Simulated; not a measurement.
Np XV, 79 electrons, occupied as [Xe] 4f14 5d10 6s1. Calculated with a radial shooting solver on a logarithmic mesh with Libxc functionals: scalar-relativistic Kohn-Sham, BLYP, spin-polarised, spherical densities, point nucleus; open shells are filled with parallel spins first (spin-orbit coupling, left out, can overturn this in heavy ions).

Unscreened Slater integrals over Kohn-Sham orbitals (hartree). They are taken over the spin-up orbitals. Empty in this configuration: 6p.

\begin{tabular}{lr}
integral & value \\ \hline
F0(6s,6s) & 0.71993 \\
F0(6s,5d) & 0.82831 \\
G2(6s,5d) & 0.14895 \\
F0(6s,5p) & 0.85173 \\
G1(6s,5p) & 0.086789 \\
F0(6s,5s) & 0.86933 \\
G0(6s,5s) & 0.053767 \\
F0(6s,6p) & 0.67595 \\
G1(6s,6p) & 0.43541 \\
F0(5d,5d) & 1.0895 \\
F2(5d,5d) & 0.58155 \\
F4(5d,5d) & 0.39891 \\
F0(5d,5p) & 1.1559 \\
F2(5d,5p) & 0.60973 \\
G1(5d,5p) & 0.76276 \\
G3(5d,5p) & 0.48350 \\
F0(5d,5s) & 1.2044 \\
G2(5d,5s) & 0.53869 \\
F0(5d,6p) & 0.75781 \\
F2(5d,6p) & 0.29305 \\
G1(5d,6p) & 0.087873 \\
G3(5d,6p) & 0.088268 \\
F0(5p,5p) & 1.2408 \\
F2(5p,5p) & 0.67089 \\
F0(5p,5s) & 1.3055 \\
G1(5p,5s) & 0.86527 \\
F0(5p,6p) & 0.77670 \\
F2(5p,6p) & 0.26626 \\
G0(5p,6p) & 0.050078 \\
G2(5p,6p) & 0.070307 \\
F0(5s,5s) & 1.3868 \\
F0(5s,6p) & 0.79134 \\
G1(5s,6p) & 0.081418 \\
F0(6p,6p) & 0.64207 \\
F2(6p,6p) & 0.35298 \\
\end{tabular}

Cost: the calculation behind this took 0.44 s of wall time on one thread (processor not recorded).
